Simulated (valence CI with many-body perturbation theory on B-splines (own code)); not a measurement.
# Energy levels of Sg93+

Computed by valence CI with perturbative core correlation (CI+MBPT): three valence electrons over a frozen Dirac-Fock core [Ne], radial functions for each j: 11 s, 11 p, 10 d, 8 f, 5 g, 2 h, with the one-electron correlation potential Σ1 (screened to all orders), the two-electron term Σ2, the three-electron term Σ3, Breit, model QED; selected single and double excitations, second order for the rest, scaled by the run's own slope (own B-spline code, finite nucleus).

The last digits are not significant, and no measured levels were compared; by estimate large intervals hold to a few tenths of a per cent, small ones and those within an open d or f shell to about a per cent.

Levels 136 to 174 of 174, with energies above the lowest level, (3s^2 3p1/2) J=1/2. "Leading %" is the weight of the configuration and term that name the level; weights of strongly mixed levels are sums over their largest components and can fall short, so below about 35 % the name and the second component can differ from the true leading terms, or belong to a minority configuration. In the jj column 3d3/2^4 stands for four electrons in 3d with j = 3/2. Lifetimes count E1, E2, E3, M1 and M2 decay at the calculated energies, and are blank where another channel may lead or the interval is too uncertain; long ones can be off by a factor of two.

```tsv
No.	Configuration	Term	J	E (Ry)	Leading %	Leading jj	Second component	Lifetime
136	3d3	4P	1/2	642.37	55	3d3/2^2 3d5/2 (100 %)	45 % 3d3 2P	8.54 fs
137	3s2.4p	2P°	3/2	643.58	99	3s^2 4p3/2 (99 %)		13.2 fs
138	3p.3d2	4G°	11/2	644.88	75	3p3/2 3d5/2^2 (100 %)	25 % 3p.3d2 2H°	14.3 fs
139	3d3	2D	5/2	645.53	55	3d3/2^2 3d5/2 (100 %)	25 % 3d3 2F	8.64 fs
140	3p.3d2	2D°	5/2	646.37	52	3p3/2 3d5/2^2 (100 %)	20 % 3p.3d2 4P°	13.3 fs
141	3p.3d2	2F°	7/2	646.58	50	3p3/2 3d5/2^2 (100 %)	41 % 3p.3d2 4D°	13.7 fs
142	3p.3d2	4F°	9/2	646.92	54	3p3/2 3d5/2^2 (100 %)	40 % 3p.3d2 2G°	13.4 fs
143	3p.3d2	2P°	1/2	648.73	63	3p3/2 3d5/2^2 (100 %)	23 % 3p.3d2 2S°	12.9 fs
144	3p.3d2	2F°	7/2	650.32	51	3p3/2 3d5/2^2 (100 %)	31 % 3p.3d2 4D°	12.8 fs
145	3p.3d2	2D°	5/2	650.77	59	3p3/2 3d5/2^2 (100 %)	15 % 3p.3d2 2F°	12.6 fs
146	3p.3d2	2P°	3/2	650.83	65	3p3/2 3d5/2^2 (100 %)	11 % 3p.3d2 2D°	13.2 fs
147	3p.3d2	2P°	3/2	652.27	50	3p3/2 3d5/2^2 (99 %)	29 % 3p.3d2 2D°	12.7 fs
148	3s2.4d	2D	3/2	653.27	99	3s^2 4d3/2 (99 %)		2.27 fs
149	3s.3p.4p	4P	3/2	662.66	33	3s 3p1/2 4p3/2 (100 %)	26 % 3s.3p.4p 4D	9.69 fs
150	3s.3p.4p	2D	5/2	664.03	36	3s 3p1/2 4p3/2 (85 %)	34 % 3s.3p.4p 4D	6.83 fs
151	3s.3p.4p	2D	3/2	664.82	44	3s 3p1/2 4p3/2 (100 %)	26 % 3s.3p.4p 2P	6.94 fs
152	3s.3p.4p	2P	1/2	664.98	45	3s 3p1/2 4p3/2 (100 %)	21 % 3s.3p.4p 2S	5.73 fs
153	3s2.4d	2D	5/2	667.15	85	3s^2 4d5/2 (85 %)	6 % 3s.3p.4p 4D	2.08 fs
154	3d3	4F	7/2	672.04	74	3d3/2 3d5/2^2 (100 %)	24 % 3d3 2G	16.7 fs
155	3s.3p.4d	4F°	3/2	672.29	53	3s 3p1/2 4d3/2 (100 %)	16 % 3s.3p.4d 2D°	4.04 fs
156	3s2.4f	2F°	5/2	672.34	86	3s^2 4f5/2 (86 %)	4 % 3s.3p.4d 4F°	928 as
157	3d3	4F	9/2	672.50	46	3d3/2 3d5/2^2 (100 %)	39 % 3d3 2H	17.3 fs
158	3d3	2H	11/2	673.39	100	3d3/2 3d5/2^2 (100 %)		18.5 fs
159	3d3	4P	3/2	673.51	39	3d3/2 3d5/2^2 (100 %)	35 % 3d3 2D	16.5 fs
160	3d3	4P	5/2	673.82	46	3d3/2 3d5/2^2 (100 %)	34 % 3d3 2D	15.9 fs
161	3d3	2P	1/2	673.87	55	3d3/2 3d5/2^2 (100 %)	45 % 3d3 4P	16.1 fs
162	3s.3p.4d	2D°	3/2	674.39	28	3s 3p1/2 4d3/2 (100 %)	22 % 3s.3p.4d 4F°	2.31 fs
163	3s.3p.4d	2F°	5/2	674.41	34	3s 3p1/2 4d3/2 (87 %)	30 % 3s.3p.4d 4F°	3.69 fs
164	3s.3p.4d	4D°	1/2	674.52	52	3s 3p1/2 4d3/2 (100 %)	42 % 3s.3p.4d 2P°	1.88 fs
165	3d3	2F	7/2	674.83	72	3d3/2 3d5/2^2 (100 %)	25 % 3d3 2G	17.4 fs
166	3d3	2F	5/2	675.15	50	3d3/2 3d5/2^2 (100 %)	34 % 3d3 2D	17.0 fs
167	3d3	2D	3/2	677.93	86	3d3/2 3d5/2^2 (100 %)	10 % 3d3 2P	16.9 fs
168	3s2.4f	2F°	7/2	678.36	99	3s^2 4f7/2 (99 %)		878 as
169	3s.3p.4d	4D°	5/2	685.77	27	3s 3p1/2 4d5/2 (100 %)	23 % 3s.3p.4d 2F°	1.81 fs
170	3s.3p.4d	2D°	3/2	686.59	17	3s 3p1/2 4d5/2 (60 %)	17 % 3s.3p.4d 2P°	2.54 fs
171	3s.3p.4d	2F°	7/2	687.69	43	3s 3p1/2 4d5/2 (99 %)	34 % 3s.3p.4d 4F°	1.80 fs
172	3s.3p.4d	2F°	5/2	687.80	33	3s 3p1/2 4d5/2 (100 %)	30 % 3s.3p.4d 2D°	1.81 fs
173	3p2.4p	2P°	3/2	689.76	19	3p1/2^2 4p3/2 (59 %)	12 % 3s.3p.4d 2D°	3.30 fs
174	3s.3p.4f	4G	5/2	691.30	61	3s 3p1/2 4f5/2 (100 %)	14 % 3s.3p.4f 4F	824 as
```

Time and hardware: the calculation behind this took 55 s on one thread of Intel Xeon 6975P-C (Granite Rapids). The host was shared, so the time is rough.
